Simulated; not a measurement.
The numbers below are computed, except where a source is named.
Coulomb parameter of the 5f shell of the thorium ion Th2+ in the model configuration [Rn] 5f0.5 6d1.5, as a second difference U = [E(n + 0.25) + E(n - 0.25) - 2 E(n)] / (0.25)^2 with all orbitals relaxed. "Bare": the charge of the atom changes with n. "Screened": the 6d shell takes up the change at fixed total charge, which measures U(5f,5f) + U(6d,6d) - 2 U(5f,6d). Code: a radial shooting solver on a logarithmic mesh with Libxc functionals. Model: scalar-relativistic Kohn-Sham, PBE, spin-unpolarised, spherical densities, finite nucleus; Fermi nuclear charge, rms radius 5.7848 fm. Estimate both.

Answer. U(bare) = 11.550 eV, U(screened by 6d) = 1.784 eV, against the Slater integral F0(5f,5f) = 15.612 eV with frozen orbitals.

Time and hardware: 5 timed runs behind this took 0.16 to 0.17 s of wall time each (median 0.17 s), on one thread (processor not recorded).
